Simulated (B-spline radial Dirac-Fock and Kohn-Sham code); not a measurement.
## Elastic scattering of 51.1 eV electrons by the free darmstadtium atom

The computed values come from a radial B-spline solver: relativistic (Dirac) partial waves in the static field of the Dirac-Fock atom with Furness-McCarthy exchange, without polarisation or absorption potentials. Below a few hundred eV the neglected polarisation potential matters, most of all at small angles.

Input file task.json (cfg lists n, l and occupation; rrms is the nuclear radius in fm):

```json
{"items": [{
  "Z": 110,
  "q": 0,
  "cfg": [[1, 0, 2], [2, 0, 2], [2, 1, 6], [3, 0, 2], [3, 1, 6], [3, 2, 10], [4, 0, 2], [4, 1, 6], [4, 2, 10], [4, 3, 14], [5, 0, 2], [5, 1, 6], [5, 2, 10], [5, 3, 14], [6, 0, 2], [6, 1, 6], [6, 2, 9], [7, 0, 1]],
  "A": 282,
  "rrms": 6.0522,
  "do": "elastic",
  "energies": [[51.1, 0]],
  "theta": [0, 0.5, 1, 2, 4, 8, 12, 16, 24, 32, 45, 60, 75, 90, 105, 120, 135, 150, 165, 180]
}]}
```

Run with: `python xray2_run.py task.json out`

| θ (°) | dσ/dΩ (Å²/sr) | Sherman function |
| --- | --- | --- |
| 0 | 15.5 | 0.000 |
| 0.5 | 15.5 | 0.000 |
| 1 | 15.4 | 0.000 |
| 2 | 15.3 | 0.000 |
| 4 | 15.0 | 0.000 |
| 8 | 13.5 | 0.001 |
| 12 | 11.5 | 0.003 |
| 16 | 9.26 | 0.007 |
| 24 | 5.32 | 0.032 |
| 32 | 2.96 | 0.098 |
| 45 | 1.50 | 0.260 |
| 60 | 0.647 | 0.407 |
| 75 | 0.189 | -0.044 |
| 90 | 0.297 | -0.636 |
| 105 | 0.347 | -0.517 |
| 120 | 0.152 | -0.507 |
| 135 | 0.0603 | -0.126 |
| 150 | 0.155 | 0.032 |
| 165 | 0.265 | -0.001 |
| 180 | 0.302 | 0.000 |

**Question.** What integrated cross sections go with this distribution?

**Answer.** The total elastic cross section is 12.1 Å², the first transport cross section 3.82 Å² and the second, weighted with (3/2) sin²θ, 6.09 Å². The mean deflection is ⟨1 − cos θ⟩ = 0.315, and 11 % of the collisions scatter beyond 90°.

On this grid of angles the cross section has minima near 75°, 135°, from interference among the few low partial waves with large phase shifts.
